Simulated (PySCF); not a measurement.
The geometry has D6h symmetry (within 0.05 Å) and had no frequency check at the DFT level, so a distortion to lower symmetry isn't ruled out.

Excitations are Tamm–Dancoff values on a coarser integration grid. The basis has no diffuse functions, so Rydberg states are missing or too high.

Cartesian coordinates (Å):
SMILES: [SiH]12[SiH]3[SiH]4[SiH]1[SiH]1[SiH]4[SiH]4[SiH]5[SiH]3[SiH]2[SiH]5[SiH]14
```xyz
24

Si    -1.1918     2.0628     1.1992
Si    -1.1944     2.0634    -1.1959
Si     1.1887     2.0649    -1.1982
Si     1.1913     2.0646     1.1969
Si     2.3842     0.0015     1.1954
Si     2.3818     0.0019    -1.1997
Si     1.1918    -2.0629    -1.1992
Si    -1.1913    -2.0645    -1.1969
Si    -2.3842    -0.0015    -1.1953
Si    -2.3819    -0.0019     1.1997
Si    -1.1887    -2.0649     1.1982
Si     1.1945    -2.0634     1.1959
H     -1.8168     3.1448     2.0234
H     -1.8210     3.1459    -2.0182
H      1.8121     3.1482    -2.0220
H      1.8165     3.1474     2.0198
H      3.6353     0.0022     2.0172
H      3.6314     0.0032    -2.0238
H      1.8167    -3.1450    -2.0233
H     -1.8163    -3.1475    -2.0199
H     -3.6354    -0.0024    -2.0170
H     -3.6315    -0.0029     2.0238
H     -1.8122    -3.1482     2.0219
H      1.8211    -3.1458     2.0183
```
Charge 0, multiplicity 1.

Predict the HOMO, T1 excitation (TDA), LUMO and S1–T1 gap (TDA) from PBE-D3(BJ)/def2-SVP // B3LYP-D3(BJ)/def2-SVP in PySCF.


| Item | Result |
|---|---|
| HOMO | -5.52 eV |
| T1 excitation (TDA) | 2.86 eV |
| LUMO | -2.58 eV |
| S1–T1 gap (TDA) | 0.15 eV |
